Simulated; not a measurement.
Neutral oganesson, 118 electrons, occupied as [Rn] 5f14 6d10 7s2 7p6 (a chosen configuration; the ground configuration is not known).

Method: scalar-relativistic Kohn-Sham, PBEsol, spin-unpolarised, spherical densities, finite nucleus; Fermi nuclear charge, rms radius 6.14 fm (estimated from 0.836 A^(1/3) + 0.57 fm); hard spherical wall at 6 bohr; computed with a radial shooting solver on a logarithmic mesh with Libxc functionals.

Energy parts (hartree):
part                        energy
total                  -54145.1375
kinetic                 75542.1010
electron-nucleus      -147775.8182
Hartree                 18833.1474
exchange-correlation     -744.5677

Orbitals (lengths in bohr, moments of r in powers of bohr; <r^-3> diverges for s and p1/2):
[
 {"orbital": "1s", "occ.": "2", "eigenvalue (hartree)": "-8181.157", "<r>": "0.008804", "<1/r>": "217.2", "<r^4>": "4.366e-08", "<r^-3>": "-"},
 {"orbital": "2s", "occ.": "2", "eigenvalue (hartree)": "-1712.902", "<r>": "0.03708", "<1/r>": "51.18", "<r^4>": "5.097e-06", "<r^-3>": "-"},
 {"orbital": "2p", "occ.": "6", "eigenvalue (hartree)": "-1232.315", "<r>": "0.03876", "<1/r>": "33.78", "<r^4>": "7.050e-06", "<r^-3>": "150900"},
 {"orbital": "3s", "occ.": "2", "eigenvalue (hartree)": "-465.5272", "<r>": "0.09763", "<1/r>": "17.89", "<r^4>": "0.0001846", "<r^-3>": "-"},
 {"orbital": "3p", "occ.": "6", "eigenvalue (hartree)": "-338.3101", "<r>": "0.1092", "<1/r>": "13.26", "<r^4>": "0.0003033", "<r^-3>": "40680"},
 {"orbital": "3d", "occ.": "10", "eigenvalue (hartree)": "-269.7136", "<r>": "0.1015", "<1/r>": "11.78", "<r^4>": "0.0002504", "<r^-3>": "3267"},
 {"orbital": "4s", "occ.": "2", "eigenvalue (hartree)": "-137.0904", "<r>": "0.2082", "<1/r>": "7.768", "<r^4>": "0.003420", "<r^-3>": "-"},
 {"orbital": "4p", "occ.": "6", "eigenvalue (hartree)": "-96.03627", "<r>": "0.2386", "<1/r>": "6.066", "<r^4>": "0.006026", "<r^-3>": "12090"},
 {"orbital": "4d", "occ.": "10", "eigenvalue (hartree)": "-70.01933", "<r>": "0.2469", "<1/r>": "5.388", "<r^4>": "0.007374", "<r^-3>": "922.5"},
 {"orbital": "4f", "occ.": "14", "eigenvalue (hartree)": "-46.97729", "<r>": "0.2330", "<1/r>": "5.007", "<r^4>": "0.006474", "<r^-3>": "216.4"},
 {"orbital": "5s", "occ.": "2", "eigenvalue (hartree)": "-37.91297", "<r>": "0.4068", "<1/r>": "3.702", "<r^4>": "0.04732", "<r^-3>": "-"},
 {"orbital": "5p", "occ.": "6", "eigenvalue (hartree)": "-24.03639", "<r>": "0.4780", "<1/r>": "2.939", "<r^4>": "0.09179", "<r^-3>": "3607"},
 {"orbital": "5d", "occ.": "10", "eigenvalue (hartree)": "-14.34927", "<r>": "0.5353", "<1/r>": "2.520", "<r^4>": "0.1517", "<r^-3>": "247.9"},
 {"orbital": "6s", "occ.": "2", "eigenvalue (hartree)": "-8.11202", "<r>": "0.8024", "<1/r>": "1.741", "<r^4>": "0.7071", "<r^-3>": "-"},
 {"orbital": "5f", "occ.": "14", "eigenvalue (hartree)": "-5.64939", "<r>": "0.6112", "<1/r>": "2.113", "<r^4>": "0.2939", "<r^-3>": "45.70"},
 {"orbital": "6p", "occ.": "6", "eigenvalue (hartree)": "-4.07600", "<r>": "0.9999", "<1/r>": "1.332", "<r^4>": "1.754", "<r^-3>": "838.1"},
 {"orbital": "6d", "occ.": "10", "eigenvalue (hartree)": "-1.28734", "<r>": "1.301", "<1/r>": "0.9994", "<r^4>": "5.633", "<r^-3>": "41.32"},
 {"orbital": "7s", "occ.": "2", "eigenvalue (hartree)": "-0.98634", "<r>": "1.796", "<1/r>": "0.7248", "<r^4>": "18.90", "<r^-3>": "-"},
 {"orbital": "7p", "occ.": "6", "eigenvalue (hartree)": "-0.22904", "<r>": "2.601", "<1/r>": "0.4790", "<r^4>": "80.82", "<r^-3>": "96.84"},
 {"orbital": "7d", "occ.": "0", "eigenvalue (hartree)": "0.20415", "<r>": "3.511", "<1/r>": "0.3372", "<r^4>": "216.7", "<r^-3>": "3.710"},
 {"orbital": "6f", "occ.": "0", "eigenvalue (hartree)": "0.34794", "<r>": "3.142", "<1/r>": "0.3823", "<r^4>": "167.7", "<r^-3>": "0.8608"}
]

The highest occupied level is 7p at -6.233 eV. The electron density at the nucleus is 7.173e+07 e/bohr^3 (large components only). The density falls to 0.001 e/bohr^3 at r = 4.64 bohr. Summed over all electrons, <r^2> = 93.17 bohr^2, which gives a Langevin (diamagnetic) susceptibility term of -73.8 x 10^-6 cm^3/mol.

Run time: the calculation behind this took 0.23 s on one thread (processor not recorded).
